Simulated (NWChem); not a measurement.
```
                     SMILES   formula  geometry optimised at
-  ------------------------  --------  ---------------------
A               C#C/C=C/C#C      C6H4    PBE-D3(BJ)/def2-SVP
B                   C/C=C\F     C3H5F    PBE-D3(BJ)/def2-SVP
C  [O]=[Mo](=[O])([SH])[SH]  MoH2S2O2          PBE0/def2-SVP
D              F[Si](S)(S)S   SiH3S3F          PBE0/def2-SVP
```

### Question
Rank by dipole moment, lowest first, as NWChem gives it at PBE/def2-SVP; def2 core potentials past Kr. Flexible species stand in one conformer each, which need not be the lowest.

### Answer
A (0.00 D), D (0.78 D), B (1.17 D), C (2.21 D)
